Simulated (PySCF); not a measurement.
C2H6F2Si2. Atoms are numbered in the order given.

```xyz
12

F     -0.3034     2.5609     0.0000
C      0.6640     1.6213     0.0000
C      0.3735     0.3154     0.0000
Si     1.7627    -0.9477     0.0000
Si    -1.4127    -0.2313     0.0000
F     -1.3561    -1.8679     0.0000
H      1.6549     2.0882     0.0000
H      3.0623    -0.2190     0.0000
H      1.6832    -1.8093     1.2087
H      1.6832    -1.8093    -1.2087
H     -2.1357     0.1994     1.2205
H     -2.1357     0.1994    -1.2205
```
Charge 0, spin multiplicity 1.

Geometry: TPSSh-D3(BJ)/def2-SVP. The structure was generated by enumeration; whether it is a known compound was not checked. The values are those of a single conformer.

Computed with PySCF with B3LYP/def2-TZVP.

ESP charges are fitted to the potential on shells at 1.4 to 2.0 van der Waals radii. Atomic charges (e):

```json
[
 {"atom": "F1", "ESP fit": "-0.16", "Mulliken": "-0.20", "Löwdin": "0.17", "meta-Löwdin": "-0.27", "IAO": "-0.27"},
 {"atom": "C2", "ESP fit": "0.09", "Mulliken": "0.10", "Löwdin": "-0.26", "meta-Löwdin": "0.22", "IAO": "0.20"},
 {"atom": "C3", "ESP fit": "-0.24", "Mulliken": "-0.21", "Löwdin": "-0.39", "meta-Löwdin": "-0.54", "IAO": "-0.65"},
 {"atom": "Si4", "ESP fit": "0.16", "Mulliken": "0.23", "Löwdin": "0.30", "meta-Löwdin": "0.53", "IAO": "0.67"},
 {"atom": "Si5", "ESP fit": "0.56", "Mulliken": "0.55", "Löwdin": "0.27", "meta-Löwdin": "0.97", "IAO": "1.13"},
 {"atom": "F6", "ESP fit": "-0.27", "Mulliken": "-0.34", "Löwdin": "-0.03", "meta-Löwdin": "-0.51", "IAO": "-0.55"},
 {"atom": "H7", "ESP fit": "0.14", "Mulliken": "0.12", "Löwdin": "0.13", "meta-Löwdin": "0.13", "IAO": "0.16"},
 {"atom": "H8", "ESP fit": "-0.06", "Mulliken": "-0.06", "Löwdin": "-0.04", "meta-Löwdin": "-0.10", "IAO": "-0.13"},
 {"atom": "H9", "ESP fit": "-0.02", "Mulliken": "-0.04", "Löwdin": "-0.03", "meta-Löwdin": "-0.10", "IAO": "-0.13"},
 {"atom": "H10", "ESP fit": "-0.02", "Mulliken": "-0.04", "Löwdin": "-0.03", "meta-Löwdin": "-0.10", "IAO": "-0.13"},
 {"atom": "H11", "ESP fit": "-0.09", "Mulliken": "-0.05", "Löwdin": "-0.04", "meta-Löwdin": "-0.11", "IAO": "-0.15"},
 {"atom": "H12", "ESP fit": "-0.09", "Mulliken": "-0.05", "Löwdin": "-0.04", "meta-Löwdin": "-0.11", "IAO": "-0.15"}
]
```

Computed Mayer and Wiberg (Löwdin basis) orders of the bonds:
```tsv
bond	Mayer	Wiberg
F1–C2	1.02	1.73
C2–C3	1.76	2.03
C3–Si4	0.93	1.10
C3–Si5	0.98	1.07
Si5–F6	1.03	1.65
C2–H7	0.98	0.87
Si4–H8	0.95	0.94
Si4–H9	0.94	0.95
Si4–H10	0.94	0.95
Si5–H11	0.93	0.93
Si5–H12	0.93	0.93
```
